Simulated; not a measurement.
Someone proposes this structure and relaxes it. [HfO]+, multiplicity 2.

```xyz
2

Hf    -0.0446    -0.0311    -1.0685
O      0.0446     0.0311     1.0685
```
Charge +1, spin multiplicity 2.

Q: What does the optimisation end at, by B3LYP (VWN5)/def2-TZVP with def2 ECPs, unrestricted?

A: After 5 energy evaluations the energy has fallen by 2.78 eV and the intended bonds are there. The end point (C∞v): minimum.

Final geometry:
Bonds (Å): Hf1–O2 1.704.

No other multiplicity that converged ends lower. At the end point <S²> = 0.75. Spin–orbit coupling is left out, which matters for heavy atoms. Bonds are judged by distance (1.2 times the sum of covalent radii, 1.32 for bridging hydrogen, 1.5 where pieces are held stiffly; atoms across a flat four-ring of two O, N, S or halogen bridges, and doubly bridged s-block atoms, are not joined).
